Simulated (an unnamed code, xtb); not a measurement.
Final energies of C3H6Cl (drawn as C[C](C)Cl), multiplicity 2 in kcal/mol relative to the start "torsions set: C1-C2-C3-H8 = -60 deg, H5-C1-C2-C3 = 90 deg", each level at its own relaxed geometry (xtb for GFN2-xTB, else the unnamed code in def2-TZVP; the unnamed code runs unrestricted). A star marks a level that ends at another structure (bonds, symmetry or shape) than PBE-D3(BJ). These are local relaxations, not a global search.

GFN2-xTB has no spin polarisation.

The structure taken as zero, at PBE-D3(BJ)/def2-TZVP:

```xyz
10

C     -0.7046     0.6114    -0.9336
C      0.4745     0.0471    -0.2289
C      0.4130    -0.4757     1.1596
Cl     1.7275    -0.6071    -1.2376
H     -1.3071     1.2150    -0.2382
H     -0.4051     1.2441    -1.7810
H     -1.3673    -0.1807    -1.3393
H     -0.2306     0.1682     1.7777
H      1.4105    -0.5220     1.6193
H     -0.0107    -1.5003     1.2019
```
Charge 0, spin multiplicity 2.

Some of these ends are very flat (a mode under 20 cm⁻¹), so their symmetry is not resolved and earns no star.

| start | ends at PBE-D3(BJ) as | GFN2-xTB | PBE-D3(BJ) |
|---|---|---|---|
| torsions set: C1-C2-C3-H8 = -60 deg, H5-C1-C2-C3 = 90 deg | same bonds (Cs) | 0.0 | 0.0 |
| flat 2D drawing taken as the geometry | complex of C3H4Cl + H2 (closest contact H···H 2.8 Å) (C2v) | 39.0* | 31.3 |

* flat 2D drawing taken as the geometry, GFN2-xTB: complex of C3H4Cl + H2 (closest contact C···H 2.2 Å) (C1); against PBE-D3(BJ): another conformation or arrangement.

flat 2D drawing taken as the geometry at PBE-D3(BJ): The run left the plane of its flat start without a push: numerical noise or an electronic solution of lower symmetry broke it.
flat 2D drawing taken as the geometry at PBE-D3(BJ): Which piece holds the spin is not read from the run.
flat 2D drawing taken as the geometry at PBE-D3(BJ): Distances between the pieces and their soft modes are only loosely converged.
